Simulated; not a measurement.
Reaction (ligand exchange at the Si–C bond): `C=C([SiH3])S` + CH₃OH → `CO[SiH3]` + `C=CS`

Program: an electronic-structure code. Geometries: PBE0-D4/def2-TZVP. ΔE: electronic, gas phase. CBS: MP2 limit from def2 TZ/QZ plus the TZ coupled-cluster correction, frozen cores. This one scheme is used for every species. Each species was taken in one conformer, which may not be the lowest.

```tsv
species	MP2/def2-SVP energy (Eh)
`C=C([SiH3])S`	-765.88768
CH₃OH	-115.29133
`CO[SiH3]`	-405.42699
`C=CS`	-475.78212
```

**Question.** Work out ΔE.

**Answer.** ΔE = (-405.42699) + (-475.78212) − (-765.88768) − (-115.29133) = -0.03010 Eh = -18.9 kcal/mol. CCSD(T)/CBS gives -20.0 kcal/mol.

Largest T1 diagnostic among the species: 0.012.

From PBE to PBE0 (25 % exact exchange), in def2-TZVPP and without D4, ΔE moves by −0.8 kcal/mol. At CCSD(T), def2-SVP lies +1.1 kcal/mol from the extrapolated value and def2-TZVPP −0.1 kcal/mol. The D4 term adds +1.4 kcal/mol with B3LYP and +0.8 kcal/mol with PBE0; it sums over pairs of atoms, weighted by their polarisabilities, and B3LYP, whose exchange is more repulsive, gets the larger term.

B3LYP here is the variant with VWN-RPA as its local correlation; programs differ in this.

Wall-clock times of runs on species here (6 to 10 atoms): CCSD(T)/def2-SVP single point (4 runs), 0.5 to 4 s each; PBE0-D4/def2-TZVP vibrational analysis (4 runs), 20 s to 2.9 min each. They ran on 2 to 4 threads of Arm Neoverse V2 or Intel Xeon Platinum 8488C (where recorded). Some hosts were shared, and the program was a development build.
